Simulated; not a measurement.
C$_{2}$H$_{5}$O$_{2}$ (SMILES CC(O)=[OH+]), charge +1, singlet, at a GFN2-xTB geometry. Base run: B3LYP/STO-3G.

Geometry (Å):
```xyz
9

C     -0.0508     0.0331    -0.0011
O      0.1138     1.3048    -0.0578
O     -1.2388    -0.4106     0.0271
H     -1.9570     0.2564     0.0033
C      1.0490    -0.9338     0.0330
H      2.0308    -0.4682     0.0054
H      0.9627    -1.5582     0.9268
H      0.9500    -1.6336    -0.8017
H      1.0238     1.6541    -0.0798
```
Charge +1, spin multiplicity 1.
All else is at the program's defaults.
Base energy -226.38120 Eh.

Each row names what was changed in the base input (with any setting that the change needs).

```json
[
 {"change": "base", "ΔE vs base (mEh)": "0.000"},
 {"change": "point_charge = charge:0.5 position_ang:-2.5236, -4.3829, -1.6353", "ΔE vs base (mEh)": "45.769"},
 {"change": "point_charge = charge:1.0 position_ang:-1.3958, -3.511, 3.7982", "ΔE vs base (mEh)": "91.626"},
 {"change": "lower_state_search = off", "ΔE vs base (mEh)": "0.000"},
 {"change": "final_grid = 4, 8, 17", "ΔE vs base (mEh)": "?"},
 {"change": "lower_state_search = full", "ΔE vs base (mEh)": "0.000"},
 {"change": "final_grid = 10, 20, 41", "ΔE vs base (mEh)": "0.000"},
 {"change": "point_charge = charge:-1.0 position_ang:-1.889, 1.5483, -4.5104", "ΔE vs base (mEh)": "-101.1"},
 {"change": "accuracy = high", "ΔE vs base (mEh)": "0.001"},
 {"change": "forces = on", "ΔE vs base (mEh)": "0.000"},
 {"change": "lower_state_search = light", "ΔE vs base (mEh)": "0.000"}
]
```

Fill in the missing entries.


- final_grid = 4, 8, 17, ΔE vs base (mEh): -0.118
